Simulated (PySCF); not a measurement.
# Electronic absorption of Cu(SMe2)(NH2)

Cu(SMe2)(NH2), C2H8CuNS (singlet state).
Z-matrix (Å and degrees, PBE0-D3(BJ)/def2-SVP geometry), rows numbered from 1:
```
Cu
S   1  2.1975
C   2  1.8086  1  105.34
C   2  1.8079  1  104.63  3  -105.47
H   3  1.0985  2  110.94  1   -51.66
H   3  1.0995  2  109.95  1  -174.22
H   3  1.0979  2  106.79  1    67.20
H   4  1.0983  2  110.91  1    52.27
H   4  1.0996  2  109.91  1   174.91
H   4  1.0979  2  106.70  1   -66.58
N   1  1.8218  2  175.76  3   -38.88
H  11  1.0220  1  112.41  3    88.38
H  11  1.0220  1  111.98 12   117.13
```

Theory: TDDFT wB97X-D/def2-SVPD, vertical, gas phase, core orbitals frozen in the response (PySCF 2.14.0, density-fitted response routines).

```tsv
state	E (eV)	E (kJ/mol)	λ (nm)	f	|μ| (D)	main configurations (H = HOMO, L = LUMO)
S1	4.37	422	283.8	0.039	1.54	H→L (41%), H→L+3 (31%), H→L+1 (19%)
S2	4.62	445	268.6	0.073	2.04	H→L+1 (51%), H→L (24%)
S3	4.66	449	266.3	0.035	1.40	H→L+2 (79%)
S4	5.02	485	246.9	0.024	1.13	H-1→L (48%), H-1→L+1 (29%)
S5	5.40	521	229.7	0.033	1.28	H-1→L+1 (29%), H-1→L+2 (27%), H-1→L (17%)
S6	5.55	535	223.6	0.0097	0.68	H-2→L+1 (32%), H-1→L+2 (23%), H-2→L (18%)
S7	5.60	540	221.5	0.012	0.76	H-1→L+2 (22%), H-2→L (21%), H-2→L+1 (10%)
S8	5.70	550	217.5	0.0002	0.09	H-4→L+1 (41%), H-4→L (40%)
S9	5.73	553	216.3	0.013	0.77	H-3→L (32%), H-3→L+1 (32%), H-1→L+2 (8%)
S10	5.80	560	213.8	0.016	0.86	H→L+3 (21%), H→L+7 (12%), H→L+5 (9%)
S11	5.87	566	211.3	0.019	0.93	H-2→L+1 (23%), H-2→L+2 (12%), H-2→L+3 (11%)
S12	5.96	575	208.1	0.0035	0.39	H-4→L+1 (30%), H-4→L (22%), H-4→L+3 (17%)
S13	5.97	576	207.8	0.0023	0.32	H-3→L+1 (28%), H-3→L (27%), H-3→L+3 (18%)
S14	6.13	592	202.1	0.0053	0.48	H-5→L+1 (26%), H-2→L+2 (20%), H-3→L+2 (14%)
```

Triplets, Tamm–Dancoff:

| state | E (eV) | λ (nm) | main configurations (H = HOMO, L = LUMO) |
| --- | --- | --- | --- |
| T1 | 3.99 | 311.1 | H→L (58%), H→L+3 (21%) |
| T2 | 4.33 | 286.4 | H→L+1 (70%), H→L+3 (12%) |
| T3 | 4.59 | 270.2 | H→L+2 (78%) |
| T4 | 4.80 | 258.1 | H-1→L (57%), H-1→L+1 (14%), H-1→L+3 (12%) |

The lowest singlet comes at 284 nm (422 kJ/mol) in the ultraviolet; it is of moderate strength; its leading configuration is HOMO→LUMO (41%). The most intense listed level is S2 at 4.62 eV (269 nm, f = 0.073), 0.25 eV above S1. S12/S13 lie within about 0.01 eV of each other. For S1 the Löwdin share of copper is 20% in HOMO and 38% in LUMO; for S2 the Löwdin share of copper is 20% in HOMO and 22% in LUMO+1. Weighted by f, the mean energy of these states is 5.05 eV. The oscillator strengths of these states sum to 0.287; summed over the whole spectrum of an exact calculation they would give the number of electrons, 72 (Thomas–Reiche–Kuhn). Of the 14 states listed, 9 reach f = 0.01 and 1 stays under 0.0005. Orbitals of the list HOMO-3 to LUMO+2 that lie within 0.01 eV of each other are written together with a slash and their weights summed (≥ marks a lower bound); for degenerate orbitals outside that list single weights are arbitrary. Singlets were solved by full linear response, triplets in the Tamm–Dancoff approximation. The highest level found (6.17 eV, f 0.016 so far) is left out, since the window may have cut off a degenerate partner.

Timing: the TDDFT wB97X-D/def2-SVPD run behind this (13 atoms in its input) took 39 s of wall time on one thread of Arm Neoverse V2, with a peak memory of 0.89 GiB. The host was shared with other jobs.
